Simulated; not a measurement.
C₂F₂N (SMILES N#C[C](F)F), doublet (typed; the unrestricted solution is spin-contaminated), geometry from GFN2-xTB.

Input for the program:
Input:
```yaml
crystal:
  periodic: [false, false, false]
  atoms:
    - {symbol: C, position_ang: [0.00264829, -0.06828774, -0.33519194]}
    - {symbol: C, position_ang: [-0.00792577, 0.20437077, 1.00315867]}
    - {symbol: F, position_ang: [1.10369101, -0.18963354, -1.05085347]}
    - {symbol: F, position_ang: [-1.08703009, -0.23997814, -1.05790539]}
    - {symbol: N, position_ang: [-0.01689762, 0.43571527, 2.13871848]}
basis:
  gaussian:
    orbitals: 6-31G__.json
magnetization: {spin_polarized: true, initial_magnetization: 1}
correlation: {method: ccsd_t}
accuracy: high
```
The basis file holds 6-31G** in the JSON format of the Basis Set Exchange.

**Question.** Give the T1 diagnostic at the level CCSD(T)/6-31G**.

**Answer.** 0.032

**Question.** Give the coupled-cluster correlation energy (without the perturbative part) at the level CCSD(T)/6-31G**.

**Answer.** -0.7313 Eh

**Question.** Predict the number of basis functions from CCSD(T)/6-31G**.

**Answer.** 75

**Question.** Estimate the total energy that CCSD(T)/6-31G** returns for this input.

**Answer.** -329.7392 Eh

**Question.** Estimate the SCF-reference <S^2> that CCSD(T)/6-31G** returns for this input.

**Answer.** 0.961

**Question.** Roughly what does it cost on one core?

**Answer.** roughly 40 core-seconds.
